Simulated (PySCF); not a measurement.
Computed with TPSSh-D3(BJ)/def2-TZVP // BP86-D3(BJ)/def2-SVP run with PySCF. Isolated molecules, 0 K electronic values unless said otherwise. One relaxed conformer stands for a flexible species; it need not be the lowest. 

Reference species: [Hf(OH)(OCH3)3] (neutral, multiplicity 1).

```json
{
 "LUMO": "-0.06 eV",
 "charge on the central atom (Mulliken)": "1.54 e",
 "HOMO–LUMO gap": "6.63 eV"
}
```

Changed species: [Hf(OH)3(OCH3)] (1 of 4 OH replaced by OCH3; the reference has 3 of 4 OH replaced by OCH3).

Problem. Predict the effect on the LUMO, charge on the central atom (Mulliken) and HOMO–LUMO gap.

Solution. the LUMO falls by 0.06 eV, to -0.12 eV; the charge on the central atom (Mulliken) rises by 0.07 e, to 1.61 e; the HOMO–LUMO gap rises by 0.21 eV, to 6.84 eV.
